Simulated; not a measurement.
Reactions of GeH₄O, SMILES `[OH][GeH3]`.

Calculated with an electronic-structure code (gas phase, PBE0-D4/def2-TZVP geometries, no zero-point term in ΔE). CBS: MP2 limit from def2 TZ/QZ plus the TZ coupled-cluster correction, frozen cores. This one scheme is used for every species, atoms too. Functionals use def2-TZVPP. B3LYP here is the variant with VWN-RPA as its local correlation; programs differ in this. Open shells (•) are unrestricted, without spin–orbit coupling. Spin–orbit coupling would lower the free atoms: a little for Cl. Elements past krypton have def2 core potentials. Bonds to Ga, Ge, Te are less sure, by a few kJ/mol each and by 10 to 20 or more in all where they break to atoms, as the def2 sets lack core-valence functions. Scalar relativity is left out up to krypton. One conformer a species, not always the lowest. Close contacts that the SMILES don't draw, and that count in the energies: Ga···S 2.69 Å in `C=C(S)[CH2][GaH2]`.

```json
{"reaction": "`[OH][GeH3]` + `[SiH3]`• → `[O][GeH3]`• + SiH₄", "B3LYP-D4 (kJ/mol)": "98", "PBE-D4 (kJ/mol)": "114", "HF/CBS(def2) (kJ/mol)": "46", "CCSD(T)/CBS(def2) (kJ/mol)": "116"}
{"reaction": "`[OH][GeH3]` + H• → `[O][GeH3]`• + H₂", "B3LYP-D4 (kJ/mol)": "37", "PBE-D4 (kJ/mol)": "58", "HF/CBS(def2) (kJ/mol)": "14", "CCSD(T)/CBS(def2) (kJ/mol)": "62"}
{"reaction": "`[OH][GeH3]` + `NC=O` → `O=C[NH][GeH3]` + H₂O", "B3LYP-D4 (kJ/mol)": "8", "PBE-D4 (kJ/mol)": "7", "HF/CBS(def2) (kJ/mol)": "16", "CCSD(T)/CBS(def2) (kJ/mol)": "-2"}
{"reaction": "`[OH][GeH3]` → `[OH][GeH2]`• + H•", "B3LYP-D4 (kJ/mol)": "362", "PBE-D4 (kJ/mol)": "347", "HF/CBS(def2) (kJ/mol)": "292", "CCSD(T)/CBS(def2) (kJ/mol)": "380"}
{"reaction": "`[OH][GeH3]` + `C=C(S)[CH2][GaH2]` → `C=[C](S)[GeH3]` + `O[CH2][GaH2]`", "B3LYP-D4 (kJ/mol)": "129", "PBE-D4 (kJ/mol)": "134", "HF/CBS(def2) (kJ/mol)": "119", "CCSD(T)/CBS(def2) (kJ/mol)": "134"}
{"reaction": "`[OH][GeH3]` + Cl• → `[OH][GeH2]`• + HCl", "B3LYP-D4 (kJ/mol)": "-77", "PBE-D4 (kJ/mol)": "-98", "HF/CBS(def2) (kJ/mol)": "-30", "CCSD(T)/CBS(def2) (kJ/mol)": "-71"}
{"reaction": "`[OH][GeH3]` + `CO[SiH](C)O` → `C[SiH](O)[O][GeH2][OH]` + CH₄", "B3LYP-D4 (kJ/mol)": "-168", "PBE-D4 (kJ/mol)": "-162", "HF/CBS(def2) (kJ/mol)": "-163", "CCSD(T)/CBS(def2) (kJ/mol)": "-173"}
{"reaction": "`[OH][GeH3]` → H• + `[O][GeH3]`•", "B3LYP-D4 (kJ/mol)": "498", "PBE-D4 (kJ/mol)": "496", "HF/CBS(def2) (kJ/mol)": "365", "CCSD(T)/CBS(def2) (kJ/mol)": "523"}
{"reaction": "`[OH][GeH3]` + `FC(S)[TeH]` → `[OH][GeH2][TeH]` + `FCS`", "B3LYP-D4 (kJ/mol)": "-122", "PBE-D4 (kJ/mol)": "-121", "HF/CBS(def2) (kJ/mol)": "-137", "CCSD(T)/CBS(def2) (kJ/mol)": "-119"}
{"reaction": "`[OH][GeH3]` + `NCCN` → `N[CH2][GeH2][OH]` + CH₃NH₂", "B3LYP-D4 (kJ/mol)": "-11", "PBE-D4 (kJ/mol)": "-10", "HF/CBS(def2) (kJ/mol)": "-6", "CCSD(T)/CBS(def2) (kJ/mol)": "-12"}
```

Largest T1 diagnostic: 0.016, for `NC=O`.

Wall times of runs on species here (2 to 14 atoms): PBE-D4/def2-TZVPP single point (22 runs), 0.1 to 15 s each on 2 to 4 threads, plus one NVIDIA H100 GPU for 2 of the runs; PBE0-D4/def2-TZVPP single point (22 runs), 0.05 to 13 s each on 2 to 4 threads, plus one NVIDIA H100 GPU for 2 of the runs; B3LYP-D4/def2-TZVPP single point (22 runs), 0.1 to 14 s each on 2 to 4 threads, plus one NVIDIA H100 GPU for 2 of the runs; CCSD(T)/def2-TZVPP single point (22 runs), 0.1 s to 10 min each on 2 to 4 threads, plus one NVIDIA H100 GPU for 2 of the runs; PBE0-D4/def2-TZVP relaxation (22 runs), 0.15 s to 1.8 min each on 2 to 4 threads, plus one NVIDIA H100 GPU for 2 of the runs; PBE0-D4/def2-TZVP vibrational analysis (18 runs), 0.15 s to 2.8 min each on 2 to 4 threads. They ran on various AMD EPYC, Arm Neoverse and Intel Xeon processors (where recorded). Some hosts and some GPUs were shared, and the program was a development build.
